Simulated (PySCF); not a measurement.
Which level of theory gave which numbers?

Species: ZnCl2(py)2, C10H10Cl2N2Zn (singlet state).
SMILES: `[Cl][Zn]([Cl])(<-[n]1ccccc1)<-[n]1ccccc1`

The closed-shell ground state was solved 3 times with PySCF (density fitting, gas phase), always in the pcSseg-1 (pcSseg-2 on Zn) basis (375 functions), with these functionals: B3LYP, PBE and PBE0. Isolated species at its PBE0-D3(BJ)/def2-SVP geometry, gas phase.

| row | total energy (Eh) | HOMO (eV) | LUMO (eV) | dipole (D) |
| --- | --- | --- | --- | --- |
| P | -3196.5854 | -7.03 | -1.97 | 9.15 |
| Q | -3195.2336 | -5.96 | -2.69 | 8.94 |
| R | -3195.3507 | -7.37 | -1.81 | 9.23 |

**Question.** Which functional belongs to which row?

**Answer.** P = B3LYP, Q = PBE, R = PBE0. By rising HOMO–LUMO gap: PBE (GGA) 3.27 eV; B3LYP (global hybrid, 20 % exact exchange) 5.06 eV; PBE0 (global hybrid, 25 % exact exchange) 5.56 eV. Total energies of different functionals aren't bounds to one another; each is stationary for its own functional.

Cost: 3 timed runs behind this (inputs of 25 atoms) needed 78 to 98 s of wall time each, on 2 threads of Intel Xeon 6975P-C. The hosts were shared, so the times are rough.
